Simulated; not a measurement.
Q: Ra82+, configuration [He] 2s2 2p2 (the NIST ground configuration). Method: Dirac Kohn-Sham, LB94 model potential, spin-unpolarised, spherical densities, finite nucleus; open shells fill j = l - 1/2 first; Fermi nuclear charge, rms radius 5.7211 fm; computed with a radial shooting solver on a logarithmic mesh with Libxc functionals. Some entries of the table are withheld. Estimate them.

orbital,occ.,eigenvalue (eV),<r> (bohr)
1s1/2,2,(1),0.01452
2s1/2,2,(2),(3)
2p1/2,2,(4),(5)
2p3/2,0,(6),(7)

A: 
(1) 1s1/2 eigenvalue (eV): -114485.0
(2) 2s1/2 eigenvalue (eV): -28259.73
(3) 2s1/2 <r> (bohr): 0.05869
(4) 2p1/2 eigenvalue (eV): -27881.91
(5) 2p1/2 <r> (bohr): 0.04744
(6) 2p3/2 eigenvalue (eV): -24542.05
(7) 2p3/2 <r> (bohr): 0.05652

Timing: the run behind this took 0.06 s of wall time on one thread (processor not recorded).
